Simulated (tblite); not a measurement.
Parent: `[CH2:1]=[CH:2][Si@@:3]([OH:4])([SiH3:5])[CH:6]=[O:7]` with C1–C2–Si3–O4 -7°, C2–Si3–O4–H -96°, C2–Si3–C6–O7 120°, C3H8O2Si2.

Structures optimised with GFN2-xTB, isolated species. One conformer each, not checked by frequencies here.

```
coordinate of the parent    value
                   C1=C2  1.325 Å
                  C2–Si3  1.893 Å
                  Si3–O4  1.629 Å
                 Si3–Si5  2.311 Å
                  Si3–C6  1.923 Å
                   C6=O7  1.209 Å
               C1–C2–Si3   124.4°
               C2–Si3–O4   111.7°
              C2–Si3–Si5   114.9°
               C2–Si3–C6   103.7°
              O4–Si3–Si5   107.3°
               O4–Si3–C6   105.6°
              Si5–Si3–C6   113.3°
               Si3–C6–O7   120.9°
```

**Question.** How does the shared frame change in `[CH2:1]=[CH:2][Si@@:3]([OH:4])([CH:5]=[O:6])[SiH2:7][O:8][CH3:9]` with C1–C2–Si3–O4 7°, C2–Si3–O4–H 85°, C2–Si3–C5–O6 -116°, C2–Si3–Si7–O8 -56°, Si3–Si7–O8–C9 177°, C4H10O3Si2? Atoms pair as C1 = C1, C2 = C2, Si3 = Si3, O4 = O4, Si5 = Si7, C6 = C5, O7 = O6 (parent first).

**Answer.** 
| parent | relative | value in the relative | change |
| --- | --- | --- | --- |
| C1=C2 | C1=C2 | 1.325 Å | 0.000 |
| C2–Si3 | C2–Si3 | 1.897 Å | +0.004 |
| Si3–O4 | Si3–O4 | 1.630 Å | +0.001 |
| Si3–Si5 | Si3–Si7 | 2.288 Å | -0.023 |
| Si3–C6 | Si3–C5 | 1.928 Å | +0.005 |
| C6=O7 | C5=O6 | 1.209 Å | 0.000 |
| C1–C2–Si3 | C1–C2–Si3 | 124.4° | 0.0 |
| C2–Si3–O4 | C2–Si3–O4 | 112.3° | +0.6 |
| C2–Si3–Si5 | C2–Si3–Si7 | 117.6° | +2.7 |
| C2–Si3–C6 | C2–Si3–C5 | 102.5° | -1.2 |
| O4–Si3–Si5 | O4–Si3–Si7 | 101.6° | -5.7 |
| O4–Si3–C6 | O4–Si3–C5 | 105.9° | +0.3 |
| Si5–Si3–C6 | Si7–Si3–C5 | 116.8° | +3.5 |
| Si3–C6–O7 | Si3–C5–O6 | 120.9° | 0.0 |

Of the parent's bonds, Si3–Si5 changes most (-0.023 Å). Bonds of the relative outside the shared frame: Si7–O8 1.625, O8–C9 1.394 Å. Point group C1 → C1.

**Question.** How does the shared frame change in `[CH2:1]=[CH:2][Si@:3]([OH:4])([CH:5]=[O:6])[SiH2:7][CH3:8]` with C1–C2–Si3–O4 -14°, C2–Si3–O4–H -97°, C2–Si3–C5–O6 121°, C2–Si3–Si7–C8 -59°, C4H10O2Si2? Atoms pair as C1 = C1, C2 = C2, Si3 = Si3, O4 = O4, Si5 = Si7, C6 = C5, O7 = O6 (parent first).

**Answer.** 
| parent | relative | value in the relative | change |
| --- | --- | --- | --- |
| C1=C2 | C1=C2 | 1.325 Å | 0.000 |
| C2–Si3 | C2–Si3 | 1.894 Å | +0.001 |
| Si3–O4 | Si3–O4 | 1.631 Å | +0.002 |
| Si3–Si5 | Si3–Si7 | 2.316 Å | +0.005 |
| Si3–C6 | Si3–C5 | 1.919 Å | -0.004 |
| C6=O7 | C5=O6 | 1.210 Å | +0.001 |
| C1–C2–Si3 | C1–C2–Si3 | 124.5° | +0.1 |
| C2–Si3–O4 | C2–Si3–O4 | 111.6° | -0.1 |
| C2–Si3–Si5 | C2–Si3–Si7 | 114.7° | -0.2 |
| C2–Si3–C6 | C2–Si3–C5 | 103.8° | +0.1 |
| O4–Si3–Si5 | O4–Si3–Si7 | 107.2° | -0.1 |
| O4–Si3–C6 | O4–Si3–C5 | 105.5° | -0.1 |
| Si5–Si3–C6 | Si7–Si3–C5 | 113.7° | +0.4 |
| Si3–C6–O7 | Si3–C5–O6 | 120.9° | 0.0 |

Of the parent's bonds, Si3–Si5 and Si3–C6 change most and about equally (-0.004 to +0.005 Å). Bonds of the relative outside the shared frame: Si7–C8 1.900 Å. Point group C1 → C1.

**Question.** How does the shared frame change in `[CH2:1]=[CH:2][Si@:3]([OH:4])([CH:5]=[O:6])[SiH2:7][C:8]([NH2:9])=[O:10]` with C1–C2–Si3–O4 -3°, C2–Si3–O4–H 59°, C2–Si3–C5–O6 -83°, C2–Si3–Si7–C8 53°, Si3–Si7–C8–N9 40°, C4H9NO3Si2? Atoms pair as C1 = C1, C2 = C2, Si3 = Si3, O4 = O4, Si5 = Si7, C6 = C5, O7 = O6 (parent first).

**Answer.** 
| parent | relative | value in the relative | change |
| --- | --- | --- | --- |
| C1=C2 | C1=C2 | 1.326 Å | +0.001 |
| C2–Si3 | C2–Si3 | 1.894 Å | +0.001 |
| Si3–O4 | Si3–O4 | 1.633 Å | +0.004 |
| Si3–Si5 | Si3–Si7 | 2.319 Å | +0.008 |
| Si3–C6 | Si3–C5 | 1.921 Å | -0.002 |
| C6=O7 | C5=O6 | 1.211 Å | +0.002 |
| C1–C2–Si3 | C1–C2–Si3 | 125.0° | +0.6 |
| C2–Si3–O4 | C2–Si3–O4 | 112.1° | +0.4 |
| C2–Si3–Si5 | C2–Si3–Si7 | 114.1° | -0.8 |
| C2–Si3–C6 | C2–Si3–C5 | 105.0° | +1.3 |
| O4–Si3–Si5 | O4–Si3–Si7 | 114.9° | +7.6 |
| O4–Si3–C6 | O4–Si3–C5 | 99.8° | -5.8 |
| Si5–Si3–C6 | Si7–Si3–C5 | 109.4° | -3.9 |
| Si3–C6–O7 | Si3–C5–O6 | 123.0° | +2.1 |

Of the parent's bonds, Si3–Si5 changes most (+0.008 Å). Bonds of the relative outside the shared frame: Si7–C8 1.925, C8–N9 1.347, C8=O10 1.218 Å. Point group C1 → C1.

**Question.** How does the shared frame change in `[CH2:1]=[CH:2][Si@:3]([OH:4])([CH:5]=[O:6])[SiH2:7][PH2:8]` with C1–C2–Si3–O4 -13°, C2–Si3–O4–H -102°, C2–Si3–C5–O6 121°, C2–Si3–Si7–P8 -59°, Si3–Si7–P8–H -47° and 45°, C3H9O2PSi2? Atoms pair as C1 = C1, C2 = C2, Si3 = Si3, O4 = O4, Si5 = Si7, C6 = C5, O7 = O6 (parent first).

**Answer.** 
| parent | relative | value in the relative | change |
| --- | --- | --- | --- |
| C1=C2 | C1=C2 | 1.325 Å | 0.000 |
| C2–Si3 | C2–Si3 | 1.894 Å | +0.001 |
| Si3–O4 | Si3–O4 | 1.629 Å | 0.000 |
| Si3–Si5 | Si3–Si7 | 2.328 Å | +0.017 |
| Si3–C6 | Si3–C5 | 1.921 Å | -0.002 |
| C6=O7 | C5=O6 | 1.208 Å | -0.001 |
| C1–C2–Si3 | C1–C2–Si3 | 124.4° | 0.0 |
| C2–Si3–O4 | C2–Si3–O4 | 111.8° | +0.1 |
| C2–Si3–Si5 | C2–Si3–Si7 | 113.1° | -1.8 |
| C2–Si3–C6 | C2–Si3–C5 | 105.5° | +1.8 |
| O4–Si3–Si5 | O4–Si3–Si7 | 106.6° | -0.7 |
| O4–Si3–C6 | O4–Si3–C5 | 105.7° | +0.1 |
| Si5–Si3–C6 | Si7–Si3–C5 | 114.1° | +0.8 |
| Si3–C6–O7 | Si3–C5–O6 | 120.4° | -0.5 |

Of the parent's bonds, Si3–Si5 changes most (+0.017 Å). Bonds of the relative outside the shared frame: Si7–P8 2.242 Å. Point group C1 → C1.

**Question.** How does the shared frame change in `[CH2:1]=[CH:2][Si@:3]([OH:4])([CH:5]=[O:6])[SiH2:7][F:8]` with C1–C2–Si3–O4 -2°, C2–Si3–O4–H -88°, C2–Si3–C5–O6 116°, C2–Si3–Si7–F8 61°, C3H7FO2Si2? Atoms pair as C1 = C1, C2 = C2, Si3 = Si3, O4 = O4, Si5 = Si7, C6 = C5, O7 = O6 (parent first).

**Answer.** 
```tsv
parent	relative	value in the relative	change
C1=C2	C1=C2	1.325 Å	0.000
C2–Si3	C2–Si3	1.895 Å	+0.002
Si3–O4	Si3–O4	1.628 Å	-0.001
Si3–Si5	Si3–Si7	2.301 Å	-0.010
Si3–C6	Si3–C5	1.929 Å	+0.006
C6=O7	C5=O6	1.209 Å	0.000
C1–C2–Si3	C1–C2–Si3	124.5°	+0.1
C2–Si3–O4	C2–Si3–O4	112.8°	+1.1
C2–Si3–Si5	C2–Si3–Si7	115.5°	+0.6
C2–Si3–C6	C2–Si3–C5	103.3°	-0.4
O4–Si3–Si5	O4–Si3–Si7	103.7°	-3.6
O4–Si3–C6	O4–Si3–C5	106.2°	+0.6
Si5–Si3–C6	Si7–Si3–C5	115.3°	+2.0
Si3–C6–O7	Si3–C5–O6	120.5°	-0.4
```

Of the parent's bonds, Si3–Si5 changes most (-0.010 Å). Bonds of the relative outside the shared frame: Si7–F8 1.618 Å. Point group C1 → C1.

The numbers are calculated, not measured.

Timing: 6 timed runs behind this (GFN2-xTB geometry optimisation; inputs of 15 to 19 atoms) took 0.58 to 5.3 s of wall time each (median 0.95 s), on one thread of Arm Neoverse N1 or Arm Neoverse V1. The hosts were shared with other jobs, which can slow a run.
